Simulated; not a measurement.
Molecular dynamics of H12O4Si5

Input:

```yaml
crystal:
  periodic: [false, false, false]
  atoms:
    - { symbol: Si, position_ang: [-0.635318, -0.516715, 0.176928] }
    - { symbol: O, position_ang: [-0.539672, -0.847333, 1.759691] }
    - { symbol: Si, position_ang: [-0.878597, 0.120013, 3.051856] }
    - { symbol: H, position_ang: [-2.280215, 0.345818, 3.170251] }
    - { symbol: H, position_ang: [-0.417335, -0.540547, 4.224956] }
    - { symbol: H, position_ang: [-0.221442, 1.379567, 2.941026] }
    - { symbol: O, position_ang: [0.799201, -0.094342, -0.433768] }
    - { symbol: Si, position_ang: [2.178238, -0.961143, -0.668611] }
    - { symbol: H, position_ang: [1.943816, -2.092282, -1.503086] }
    - { symbol: H, position_ang: [3.137377, -0.113863, -1.290188] }
    - { symbol: H, position_ang: [2.702154, -1.42654, 0.572636] }
    - { symbol: O, position_ang: [-1.652728, 0.724911, -0.010905] }
    - { symbol: Si, position_ang: [-2.217769, 1.45634, -1.374614] }
    - { symbol: H, position_ang: [-3.281012, 0.696439, -1.94286] }
    - { symbol: H, position_ang: [-2.706991, 2.744734, -1.020484] }
    - { symbol: H, position_ang: [-1.194202, 1.597907, -2.355886] }
    - { symbol: O, position_ang: [-1.168718, -1.844449, -0.580619] }
    - { symbol: Si, position_ang: [-1.780935, -3.238647, 0.049545] }
    - { symbol: H, position_ang: [-0.77261, -3.975838, 0.735242] }
    - { symbol: H, position_ang: [-2.845562, -2.973019, 0.958955] }
    - { symbol: H, position_ang: [-2.278281, -4.026411, -1.026066] }
basis:
  gaussian: { orbitals: STO-3G }
hamiltonian:
  xc: hf
md:
  timestep: 0.25
  n_steps: 100
  ensemble: nve_milne
  temperature: 1500.0
  initial_velocities: maxwell_boltzmann
  seed: 582007
  masses: [{ species: H, mass: 2.014 }]
```

Run as:

```bash
$ dft run input.yaml --threads 1 --pin off --max-ram 2048MiB --backend cpu --events-out ev --progress --plain --runs-dir out
```

It starts from a relaxed structure.

Output, in part (one step line in 2, the closing report, with atoms numbered from 0):

```
md step     0: t =     0.00 fs  T =  1500.0 K  F+E_penalty+E_count = -47092.58727917 eV  E_kin = 3.683910 eV  conserved = -47088.90336920 eV  (24 SCF iters)
md step     2: t =     0.50 fs  T =  1483.5 K  F+E_penalty+E_count = -47092.54675525 eV  E_kin = 3.643403 eV  conserved = -47088.90335212 eV  (24 SCF iters)
md step     4: t =     1.00 fs  T =  1435.0 K  F+E_penalty+E_count = -47092.42766351 eV  E_kin = 3.524309 eV  conserved = -47088.90335427 eV  (24 SCF iters)
md step     6: t =     1.50 fs  T =  1358.9 K  F+E_penalty+E_count = -47092.24071195 eV  E_kin = 3.337351 eV  conserved = -47088.90336103 eV  (24 SCF iters)
md step     8: t =     2.00 fs  T =  1263.0 K  F+E_penalty+E_count = -47092.00520409 eV  E_kin = 3.101850 eV  conserved = -47088.90335400 eV  (24 SCF iters)
md step    10: t =     2.50 fs  T =  1157.7 K  F+E_penalty+E_count = -47091.74661353 eV  E_kin = 2.843257 eV  conserved = -47088.90335683 eV  (24 SCF iters)
md step    12: t =     3.00 fs  T =  1054.2 K  F+E_penalty+E_count = -47091.49247698 eV  E_kin = 2.589116 eV  conserved = -47088.90336118 eV  (24 SCF iters)
md step    14: t =     3.50 fs  T =   962.6 K  F+E_penalty+E_count = -47091.26738379 eV  E_kin = 2.364025 eV  conserved = -47088.90335857 eV  (24 SCF iters)
md step    16: t =     4.00 fs  T =   889.7 K  F+E_penalty+E_count = -47091.08843440 eV  E_kin = 2.185075 eV  conserved = -47088.90335952 eV  (24 SCF iters)
md step    18: t =     4.50 fs  T =   838.5 K  F+E_penalty+E_count = -47090.96257700 eV  E_kin = 2.059219 eV  conserved = -47088.90335777 eV  (24 SCF iters)
md step    20: t =     5.00 fs  T =   807.5 K  F+E_penalty+E_count = -47090.88665167 eV  E_kin = 1.983292 eV  conserved = -47088.90335985 eV  (25 SCF iters)
md step    22: t =     5.50 fs  T =   792.6 K  F+E_penalty+E_count = -47090.84988847 eV  E_kin = 1.946529 eV  conserved = -47088.90335940 eV  (25 SCF iters)
md step    24: t =     6.00 fs  T =   787.6 K  F+E_penalty+E_count = -47090.83770921 eV  E_kin = 1.934356 eV  conserved = -47088.90335345 eV  (25 SCF iters)
md step    26: t =     6.50 fs  T =   786.7 K  F+E_penalty+E_count = -47090.83548168 eV  E_kin = 1.932121 eV  conserved = -47088.90336069 eV  (25 SCF iters)
md step    28: t =     7.00 fs  T =   785.0 K  F+E_penalty+E_count = -47090.83123272 eV  E_kin = 1.927873 eV  conserved = -47088.90335952 eV  (25 SCF iters)
md step    30: t =     7.50 fs  T =   779.2 K  F+E_penalty+E_count = -47090.81700068 eV  E_kin = 1.913649 eV  conserved = -47088.90335145 eV  (25 SCF iters)
md step    32: t =     8.00 fs  T =   767.8 K  F+E_penalty+E_count = -47090.78906528 eV  E_kin = 1.885703 eV  conserved = -47088.90336185 eV  (26 SCF iters)
md step    34: t =     8.50 fs  T =   750.9 K  F+E_penalty+E_count = -47090.74748959 eV  E_kin = 1.844128 eV  conserved = -47088.90336113 eV  (25 SCF iters)
md step    36: t =     9.00 fs  T =   729.7 K  F+E_penalty+E_count = -47090.69539438 eV  E_kin = 1.792040 eV  conserved = -47088.90335403 eV  (26 SCF iters)
md step    38: t =     9.50 fs  T =   706.4 K  F+E_penalty+E_count = -47090.63819655 eV  E_kin = 1.734834 eV  conserved = -47088.90336252 eV  (25 SCF iters)
md step    40: t =    10.00 fs  T =   683.9 K  F+E_penalty+E_count = -47090.58287966 eV  E_kin = 1.679518 eV  conserved = -47088.90336174 eV  (26 SCF iters)
md step    42: t =    10.50 fs  T =   665.3 K  F+E_penalty+E_count = -47090.53723954 eV  E_kin = 1.633883 eV  conserved = -47088.90335623 eV  (25 SCF iters)
md step    44: t =    11.00 fs  T =   653.8 K  F+E_penalty+E_count = -47090.50906637 eV  E_kin = 1.605704 eV  conserved = -47088.90336219 eV  (26 SCF iters)
md step    46: t =    11.50 fs  T =   652.2 K  F+E_penalty+E_count = -47090.50523418 eV  E_kin = 1.601873 eV  conserved = -47088.90336123 eV  (25 SCF iters)
md step    48: t =    12.00 fs  T =   662.7 K  F+E_penalty+E_count = -47090.53079059 eV  E_kin = 1.627431 eV  conserved = -47088.90335947 eV  (26 SCF iters)
md step    50: t =    12.50 fs  T =   686.0 K  F+E_penalty+E_count = -47090.58815239 eV  E_kin = 1.684792 eV  conserved = -47088.90336013 eV  (25 SCF iters)
md step    52: t =    13.00 fs  T =   722.0 K  F+E_penalty+E_count = -47090.67652051 eV  E_kin = 1.773161 eV  conserved = -47088.90335967 eV  (25 SCF iters)
md step    54: t =    13.50 fs  T =   768.8 K  F+E_penalty+E_count = -47090.79155914 eV  E_kin = 1.888198 eV  conserved = -47088.90336155 eV  (25 SCF iters)
md step    56: t =    14.00 fs  T =   823.3 K  F+E_penalty+E_count = -47090.92534660 eV  E_kin = 2.021989 eV  conserved = -47088.90335722 eV  (25 SCF iters)
md step    58: t =    14.50 fs  T =   880.8 K  F+E_penalty+E_count = -47091.06662750 eV  E_kin = 2.163270 eV  conserved = -47088.90335765 eV  (25 SCF iters)
md step    60: t =    15.00 fs  T =   935.7 K  F+E_penalty+E_count = -47091.20150908 eV  E_kin = 2.298145 eV  conserved = -47088.90336389 eV  (25 SCF iters)
md step    62: t =    15.50 fs  T =   981.9 K  F+E_penalty+E_count = -47091.31477290 eV  E_kin = 2.411417 eV  conserved = -47088.90335601 eV  (25 SCF iters)
md step    64: t =    16.00 fs  T =  1013.3 K  F+E_penalty+E_count = -47091.39188920 eV  E_kin = 2.488532 eV  conserved = -47088.90335769 eV  (25 SCF iters)
md step    66: t =    16.50 fs  T =  1025.4 K  F+E_penalty+E_count = -47091.42156978 eV  E_kin = 2.518205 eV  conserved = -47088.90336505 eV  (26 SCF iters)
md step    68: t =    17.00 fs  T =  1015.9 K  F+E_penalty+E_count = -47091.39839167 eV  E_kin = 2.495035 eV  conserved = -47088.90335657 eV  (26 SCF iters)
md step    70: t =    17.50 fs  T =   985.9 K  F+E_penalty+E_count = -47091.32476692 eV  E_kin = 2.421408 eV  conserved = -47088.90335877 eV  (26 SCF iters)
md step    72: t =    18.00 fs  T =   939.9 K  F+E_penalty+E_count = -47091.21158947 eV  E_kin = 2.308222 eV  conserved = -47088.90336723 eV  (26 SCF iters)
md step    74: t =    18.50 fs  T =   885.1 K  F+E_penalty+E_count = -47091.07701704 eV  E_kin = 2.173658 eV  conserved = -47088.90335922 eV  (26 SCF iters)
md step    76: t =    19.00 fs  T =   830.6 K  F+E_penalty+E_count = -47090.94334312 eV  E_kin = 2.039982 eV  conserved = -47088.90336095 eV  (26 SCF iters)
md step    78: t =    19.50 fs  T =   785.5 K  F+E_penalty+E_count = -47090.83254893 eV  E_kin = 1.929142 eV  conserved = -47088.90340682 eV  (26 SCF iters)
md step    80: t =    20.00 fs  T =   756.6 K  F+E_penalty+E_count = -47090.76144655 eV  E_kin = 1.858044 eV  conserved = -47088.90340232 eV  (26 SCF iters)
md step    82: t =    20.50 fs  T =   747.2 K  F+E_penalty+E_count = -47090.73846130 eV  E_kin = 1.835058 eV  conserved = -47088.90340335 eV  (26 SCF iters)
md step    84: t =    21.00 fs  T =   756.9 K  F+E_penalty+E_count = -47090.76228197 eV  E_kin = 1.858879 eV  conserved = -47088.90340300 eV  (26 SCF iters)
md step    86: t =    21.50 fs  T =   781.7 K  F+E_penalty+E_count = -47090.82323560 eV  E_kin = 1.919832 eV  conserved = -47088.90340348 eV  (41 SCF iters)
md step    88: t =    22.00 fs  T =   815.6 K  F+E_penalty+E_count = -47090.90641441 eV  E_kin = 2.003011 eV  conserved = -47088.90340359 eV  (25 SCF iters)
md step    90: t =    22.50 fs  T =   851.8 K  F+E_penalty+E_count = -47090.99537058 eV  E_kin = 2.091972 eV  conserved = -47088.90339864 eV  (26 SCF iters)
md step    92: t =    23.00 fs  T =   884.3 K  F+E_penalty+E_count = -47091.07529719 eV  E_kin = 2.171895 eV  conserved = -47088.90340258 eV  (26 SCF iters)
md step    94: t =    23.50 fs  T =   908.7 K  F+E_penalty+E_count = -47091.13509625 eV  E_kin = 2.231693 eV  conserved = -47088.90340340 eV  (25 SCF iters)
md step    96: t =    24.00 fs  T =   922.2 K  F+E_penalty+E_count = -47091.16826307 eV  E_kin = 2.264867 eV  conserved = -47088.90339576 eV  (26 SCF iters)
md step    98: t =    24.50 fs  T =   924.1 K  F+E_penalty+E_count = -47091.17290105 eV  E_kin = 2.269499 eV  conserved = -47088.90340243 eV  (25 SCF iters)
md step   100: t =    25.00 fs  T =   915.2 K  F+E_penalty+E_count = -47091.15116397 eV  E_kin = 2.247762 eV  conserved = -47088.90340180 eV  (41 SCF iters)
Total energy: -47091.15116397 eV, -1730.5678857473 hartree
Atom 0 at    -0.721182    -0.500678     0.145585 Å, force    -0.318042    -1.440597     0.666769 eV/Å
Atom 1 at    -0.667118    -0.926876     1.760718 Å, force    -0.420679     1.265602    -0.019732 eV/Å
Atom 2 at    -0.838894     0.262129     3.000863 Å, force     1.237933    -2.780500    -1.040483 eV/Å
Atom 3 at    -2.166302     0.056135     3.494459 Å, force     0.090035     0.727964     0.092260 eV/Å
Atom 4 at     0.106465    -0.161604     4.145367 Å, force    -1.410486     1.476775    -2.190363 eV/Å
Atom 5 at    -0.661288     1.447084     2.156097 Å, force     0.064494    -0.023773     1.929201 eV/Å
Atom 6 at     0.799446    -0.245446    -0.320297 Å, force    -0.781539     1.650368    -0.035042 eV/Å
Atom 7 at     2.116988    -1.123755    -0.599106 Å, force     2.199577     0.427741    -1.218716 eV/Å
Atom 8 at     1.938550    -2.335887    -1.337727 Å, force    -0.281082     0.435851    -0.325578 eV/Å
Atom 9 at     3.102640    -0.216005    -1.262128 Å, force    -1.267445    -1.248502     0.580255 eV/Å
Atom 10 at     2.744573    -1.589553     0.568318 Å, force     0.075921     0.092942     0.806184 eV/Å
Atom 11 at    -1.776437     0.780659    -0.032156 Å, force     2.012366    -2.591058     1.272747 eV/Å
Atom 12 at    -2.302721     1.646877    -1.291980 Å, force     0.612878     0.786573    -0.981875 eV/Å
Atom 13 at    -3.431284     0.994419    -1.839183 Å, force    -0.392543     0.134856    -0.243462 eV/Å
Atom 14 at    -2.579215     2.976421    -0.833875 Å, force    -0.223959    -0.310049    -0.137247 eV/Å
Atom 15 at    -1.267750     1.731784    -2.283518 Å, force    -0.347598     0.009701     0.027774 eV/Å
Atom 16 at    -1.017272    -1.924602    -0.693763 Å, force    -0.359651     2.331300     0.551207 eV/Å
Atom 17 at    -1.584956    -3.291824    -0.000337 Å, force    -0.975925    -0.961830    -0.565222 eV/Å
Atom 18 at    -0.603075    -3.958959     0.755687 Å, force     0.439141    -0.256641     0.202045 eV/Å
Atom 19 at    -2.668716    -3.005155     0.892099 Å, force    -0.029223    -0.199733    -0.319942 eV/Å
Atom 20 at    -1.989194    -4.149912    -1.110827 Å, force     0.075828     0.473009     0.949219 eV/Å
Dipole moment:    -0.212225     0.334589     0.114676 e Å
```

The run went to its last step. The conserved energy stayed within 0.0019 meV per atom of its start (net change -0.0016 meV per atom), so the integration is sound. A run of 0.025 ps of so small a system gives no equilibrium averages. Limits of this set-up: minimal basis.

The same pairs are bonded in the first frame and the last. Pairs count as bonded within 1.25 times the sum of covalent radii (0.12 Å more for H–H).

Last frame:

```xyz
21
Properties=species:S:1:pos:R:3
Si -0.721 -0.501 0.146
O -0.667 -0.927 1.761
Si -0.839 0.262 3.001
H -2.166 0.056 3.494
H 0.106 -0.162 4.145
H -0.661 1.447 2.156
O 0.799 -0.245 -0.320
Si 2.117 -1.124 -0.599
H 1.939 -2.336 -1.338
H 3.103 -0.216 -1.262
H 2.745 -1.590 0.568
O -1.776 0.781 -0.032
Si -2.303 1.647 -1.292
H -3.431 0.994 -1.839
H -2.579 2.976 -0.834
H -1.268 1.732 -2.284
O -1.017 -1.925 -0.694
Si -1.585 -3.292 0.000
H -0.603 -3.959 0.756
H -2.669 -3.005 0.892
H -1.989 -4.150 -1.111
```

Run time: 7.3 min on 1 thread of Intel(R) Xeon(R) Platinum 8488C (Sapphire Rapids), with other jobs on the host, peak memory 0.24 GiB.
